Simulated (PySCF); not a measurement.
Run record: geometry optimisation, `[O+]#[C-]->[Os+2]1234(<-[C-]#[O+])(<-[C-]#[S+])<-[cH]5[cH]->1[cH]->2[cH-]->3[cH]->45` ([OsCp(CO)2(CS)]+).

Computed with PBE0-D3(BJ)/def2-SVP geometry optimisation, gas phase, def2 core potentials past Kr (PySCF 2.14.0). Start geometry: GFN2-xTB. A driver script takes a list of jobs; this job's settings line and coordinates (Å) are shown.

Input:
```
{"job": {"xc": "PBE0", "basis": "def2-SVP", "d3": "d3bj", "grid": 1, "maxiter": 30, "shake": 0.03, "kind": "geom"}, "charge": 1, "multiplicity": 1}
Os     0.084180    -0.037780    -0.676310
C      0.670970    -1.002140     1.221330
C     -0.794800    -0.955950     1.222610
C     -1.039140     0.416320     1.227140
C      0.032260     1.199010     1.241980
C      1.149470     0.372320     1.275080
H      1.319750    -1.874570     1.397890
H     -1.340460    -1.784200     1.360740
H     -2.151050     0.781820     1.459830
H      0.055670     2.277960     1.475700
H      2.160010     0.648820     1.470320
C      1.618450     0.022050    -1.745810
O      2.481100     0.034970    -2.386270
C     -0.815970     1.420410    -1.738480
O     -1.266990     2.221240    -2.337350
C     -0.774030    -1.300110    -1.797120
S     -1.417960    -2.440750    -2.611040
```

Output:
```
step   0  E = -945.86678701  max force = 0.182725
step   1  E = -945.91957918  max force = 0.032358
step   2  E = -945.92533328  max force = 0.011467
step   3  E = -945.92714042  max force = 0.009960
step   4  E = -945.92755389  max force = 0.005679
step   5  E = -945.92766773  max force = 0.001170
step   6  E = -945.92770964  max force = 0.001486
step   7  E = -945.92773947  max force = 0.001539
step   8  E = -945.92776004  max force = 0.000536
step   9  E = -945.92777613  max force = 0.000506
step  10  E = -945.92779311  max force = 0.001260
step  11  E = -945.92781850  max force = 0.001745
step  12  E = -945.92783700  max force = 0.002567
step  13  E = -945.92782843  max force = 0.002584
step  14  E = -945.92786276  max force = 0.002028
step  15  E = -945.92789296  max force = 0.001156
step  16  E = -945.92790155  max force = 0.000691
step  17  E = -945.92790047  max force = 0.000217
optimisation converged
```

Energies in Eh; «max force» is the largest Cartesian gradient component in Eh/bohr.

Question: Give the first gradient maximum in eV/Å.

Answer: With 1 Eh/bohr = 51.422 eV/Å, 9.396 eV/Å.

Question: How much energy does the optimisation release, in kJ/mol?

Answer: E(step 0) − E(last step) = 0.061113 Eh, which is 160.5 kJ/mol.

Summary of the converged run: final energy -945.92790 Eh after 17 steps.

Question: Estimate the wall time. Hardware: one thread of an Arm Neoverse N1, no GPU, shared host with 64 logical CPUs at a one-minute load of 19. And the peak memory of the process?

Answer: About 17 min, with 1.4 GiB resident at the peak, the Python interpreter and its libraries included.
Labels such as C1 count atoms from 1, the log's own numbers from 0.
